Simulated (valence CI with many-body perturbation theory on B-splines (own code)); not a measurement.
## Level structure of Ts CV

Calculated by valence CI with perturbative core correlation (CI+MBPT): three valence electrons over a frozen Dirac-Fock core [Ne], radial functions for each j: 11 s, 11 p, 10 d, 8 f, 5 g, 2 h, with the one-electron correlation potential Σ1, the two-electron term Σ2, the three-electron term Σ3, Breit, model QED; selected CI, second order for the rest, scaled by the run's own slope (own B-spline code, finite nucleus).

No measured spectrum was set against this ion. As an estimate, large intervals hold to a few tenths of a per cent, small ones and those within an open d or f shell to about a per cent. The start configuration was taken from a lighter ion of the sequence.

Levels 136 to 167 of 167, with energies above the lowest level, (3s^2 3p1/2) J=1/2. "Leading %" is the weight of the configuration and term that name the level; weights of strongly mixed levels are sums over their largest components and can fall short. In the jj column 3d3/2^4 stands for four electrons in 3d with j = 3/2. Lifetimes count E1, E2, E3, M1 and M2 decay at the calculated energies, and are blank where another channel may lead or the interval is too uncertain; long ones can be off by a factor of two.

| No. | Configuration | Term | J | E (eV) | Leading % | Leading jj | g | Lifetime |
| --- | --- | --- | --- | --- | --- | --- | --- | --- |
| 136 | 3p3d² | ⁴D° | 1/2 | 13187 | 69 | 3p3/2 3d3/2^2 (100 %) | 0.219 | 1.53 fs |
| 137 | 3p3d² | ²P° | 3/2 | 13236 | 41 | 3p3/2 3d3/2^2 (100 %) | 1.288 | 1.54 fs |
| 138 | 3p²4f | ²F° | 5/2 | 13260 | 43 | 3p1/2^2 4f5/2 (99 %) | 0.837 | 532 as |
| 139 | 3p²4f | ²F° | 7/2 | 13389 | 38 | 3p1/2^2 4f7/2 (99 %) | 1.124 | 569 as |
| 140 | 3p²3d | ²F | 7/2 | 13444 | 50 | 3p3/2^2 3d5/2 (100 %) | 1.217 | 2.01 fs |
| 141 | 3p²3d | ⁴F | 9/2 | 13445 | 66 | 3p3/2^2 3d5/2 (100 %) | 1.222 | 2.04 fs |
| 142 | 3p²3d | ²P | 1/2 | 13468 | 65 | 3p3/2^2 3d5/2 (100 %) | 1.028 | 1.97 fs |
| 143 | 3p²3d | ²D | 5/2 | 13501 | 73 | 3p3/2^2 3d5/2 (100 %) | 1.177 | 2.01 fs |
| 144 | 3p²3d | ²P | 3/2 | 13514 | 46 | 3p3/2^2 3d5/2 (100 %) | 1.182 | 1.96 fs |
| 145 | 3p²3d | ²D | 5/2 | 13521 | 51 | 3p3/2^2 3d5/2 (100 %) | 1.185 | 1.99 fs |
| 146 | 3d³ | ²D | 3/2 | 13581 | 45 | 3d3/2^3 (100 %) | 0.748 | 1.66 fs |
| 147 | 3p3d² | ⁴G° | 9/2 | 13810 | 61 | 3p3/2 3d3/2 3d5/2 (100 %) | 1.138 | 2.29 fs |
| 148 | 3p3d² | ⁴F° | 7/2 | 13821 | 33 | 3p3/2 3d3/2 3d5/2 (100 %) | 1.179 | 2.24 fs |
| 149 | 3p3d² | ²H° | 11/2 | 13839 | 76 | 3p3/2 3d3/2 3d5/2 (100 %) | 1.097 | 2.39 fs |
| 150 | 3p3d² | ²F° | 5/2 | 13845 | 37 | 3p3/2 3d3/2 3d5/2 (100 %) | 1.134 | 2.22 fs |
| 151 | 3p3d² | ⁴D° | 3/2 | 13846 | 44 | 3p3/2 3d3/2 3d5/2 (100 %) | 1.046 | 2.20 fs |
| 152 | 3p3d² | ²S° | 1/2 | 13847 | 40 | 3p3/2 3d3/2 3d5/2 (100 %) | 1.541 | 2.18 fs |
| 153 | 3p3d² | ⁴D° | 5/2 | 13847 | 49 | 3p3/2 3d3/2 3d5/2 (100 %) | 1.305 | 2.22 fs |
| 154 | 3p3d² | ²G° | 7/2 | 13853 | 43 | 3p3/2 3d3/2 3d5/2 (100 %) | 1.057 | 2.28 fs |
| 155 | 3p3d² | ²G° | 7/2 | 13875 | 38 | 3p3/2 3d3/2 3d5/2 (100 %) | 1.089 | 2.25 fs |
| 156 | 3p3d² | ²D° | 5/2 | 13876 | 45 | 3p3/2 3d3/2 3d5/2 (100 %) | 1.152 | 2.21 fs |
| 157 | 3p3d² | ²G° | 9/2 | 13881 | 69 | 3p3/2 3d3/2 3d5/2 (100 %) | 1.053 | 2.30 fs |
| 158 | 3p3d² | ²P° | 3/2 | 13885 | 33 | 3p3/2 3d3/2 3d5/2 (100 %) | 1.317 | 2.18 fs |
| 159 | 3p3d² | ²D° | 3/2 | 13902 | 54 | 3p3/2 3d3/2 3d5/2 (100 %) | 1.033 | 2.22 fs |
| 160 | 3p3d² | ²F° | 5/2 | 13910 | 72 | 3p3/2 3d3/2 3d5/2 (100 %) | 0.916 | 2.22 fs |
| 161 | 3p3d² | ²P° | 1/2 | 13918 | 72 | 3p3/2 3d3/2 3d5/2 (100 %) | 0.649 | 2.21 fs |
| 162 | 3d³ | ⁴F | 5/2 | 14231 | 76 | 3d3/2^2 3d5/2 (100 %) | 1.038 | 2.48 fs |
| 163 | 3d³ | ²H | 9/2 | 14241 | 52 | 3d3/2^2 3d5/2 (100 %) | 0.989 | 2.59 fs |
| 164 | 3d³ | ⁴P | 3/2 | 14242 | 38 | 3d3/2^2 3d5/2 (100 %) | 1.115 | 2.45 fs |
| 165 | 3d³ | ²G | 7/2 | 14246 | 50 | 3d3/2^2 3d5/2 (100 %) | 0.999 | 2.53 fs |
| 166 | 3d³ | ⁴P | 1/2 | 14252 | 54 | 3d3/2^2 3d5/2 (100 %) | 1.720 | 2.43 fs |
| 167 | 3d³ | ²D | 5/2 | 14301 | 56 | 3d3/2^2 3d5/2 (100 %) | 1.157 | 2.46 fs |

Where two levels of one J and parity lie close, their mixing, g and order are uncertain.

The run behind this took 92 s on one thread of Arm Neoverse V1. The host was shared with other jobs, which can slow a run.
